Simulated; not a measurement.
Consider the formal hydrolysis of the Si–Al bond: `C[SiH](N)[AlH][Cl]` + H₂O → `C[SiH](N)O` + `[AlH2][Cl]`.

Gas-phase electronic energies from the program, PBE0-D4/def2-TZVP geometries. CCSD(T)/CBS is the MP2 limit (def2-TZVPP, def2-QZVPP) plus CCSD(T) − MP2 in def2-TZVPP, frozen cores. This one scheme is used for every species. DFT in def2-TZVPP. B3LYP here is the variant with VWN-RPA as its local correlation; programs differ in this. Each species was taken in one conformer, which may not be the lowest.

| level | ΔE (kJ/mol) | difference from CCSD(T)/CBS |
| --- | --- | --- |
| PBE-D4 | -94.2 | 21.0 |
| r2SCAN-D4 | -116.9 | -1.7 |
| ωB97M-V | -124.9 | -9.7 |
| r2SCAN | -118.2 | -3.0 |
| PBE0 | -104.2 | 11.0 |
| B3LYP | -121.5 | -6.3 |
| HF/def2-TZVPP | -141.5 | -26.3 |
| MP2/def2-TZVPP | -123.2 | -8.0 |
| SCS-MP2/def2-TZVPP | -126.2 | -11.0 |
| CCSD/def2-TZVPP | -120.1 | -4.9 |
| CCSD(T)/def2-TZVPP | -116.7 | -1.5 |
| HF/def2-QZVPP | -142.8 | -27.6 |
| MP2/def2-QZVPP | -122.8 | -7.6 |
| SCS-MP2/def2-QZVPP | -125.8 | -10.6 |
| HF/CBS(def2) | -143.0 | -27.8 |
| CCSD/CBS(def2) | -118.6 | -3.4 |
| CCSD(T)/CBS | -115.2 | 0 |

Largest T1 diagnostic among the species: 0.010.

The D4 term adds +5.4 kJ/mol with B3LYP and +3.5 kJ/mol with PBE0; it sums over pairs of atoms, weighted by their polarisabilities, and B3LYP, whose exchange is more repulsive, gets the larger term. From PBE to PBE0 (25 % exact exchange), in def2-TZVPP and without D4, ΔE moves by −6.7 kJ/mol.

CCSD(T)/CBS has its own doubt, a few kJ/mol and more with outer-core shells, so smaller differences from it don't rank the levels.

Wall-clock times of runs on species here (3 to 12 atoms): B97M-V/def2-TZVPP single point (3 runs), 0.55 to 11 s each; PBE0-D4/def2-TZVP vibrational analysis (3 runs), 0.8 s to 2.5 min each; wB97M-V/def2-TZVPP single point (4 runs), 0.55 to 15 s each; CCSD(T)/def2-TZVPP single point (4 runs), 0.3 s to 3.2 min each. They ran on 2 to 4 threads of Arm Neoverse V1 (where recorded). Some hosts were shared with other jobs. The program was a development build.
